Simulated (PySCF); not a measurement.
Gas-phase acidity (ΔG): calculation against experiment

Energies: ωB97X-D3(BJ)/ma-def2-TZVP (PySCF, density fitting, integration grid level 2) on PBE0-D3(BJ)/ma-def2-SVP structures. Thermal corrections: PBE0-D3(BJ)/ma-def2-SVP frequencies, unscaled, ideal gas at 298.15 K and 1 bar, quasi-RRHO entropy.

| molecule | computed / kJ/mol | measured / kJ/mol | difference |
| --- | --- | --- | --- |
| pyrazole, `c1cn[nH]c1` (C3H4N2) | 1466 | 1449 | 17 |
| `C1=CCC=C1` (C5H6) | 1468 | 1457 | 11 |
| cyclobutanone, `O=C1CCC1` (C4H6O) | 1520 | 1502 | 18 |
| methoxyacetonitrile, `COCC#N` (C3H5NO) | 1540 | 1524 | 16 |
| 1-pentyne, `C#CCCC` (C5H8) | 1571 | 1556 | 15 |
| allyl methyl ether, `C=CCOC` (C4H8O) | 1608 | 1598 | 10 |
| methyl bromide, `CBr` (CH3Br) | 1620 | 1622 | -2 |
| isopropylamine, `CC(C)N` (C3H9N) | 1644 | 1631 | 13 |
| methoxyethene, `C=COC` (C3H6O) | 1653 | 1690 | -37 |

Measured values: NIST Chemistry WebBook, evaluated or the median of agreeing entries. Evaluated proton affinities, basicities and acidities carry uncertainties of about 8 kJ/mol, some more. Mean signed difference 6.8 kJ/mol, mean absolute 15.4 kJ/mol, over these rows.

methoxyethene: the gap is larger than usual, and may come from another state, site, conformer or species, from the functional or basis, or from an outlying measurement.

Question: What do calculation and experiment give for N-ethylmethylamine, `CCNC` (C3H9N)?

Answer: Computed 1631 kJ/mol, measured 1621 kJ/mol.

Timing: 10 timed runs behind this (inputs of 5 to 13 atoms) needed 51 s to 25 min of wall time each (median 12 min), on one thread of various AMD EPYC, Arm Neoverse and Intel Xeon processors. The hosts were shared with other jobs.
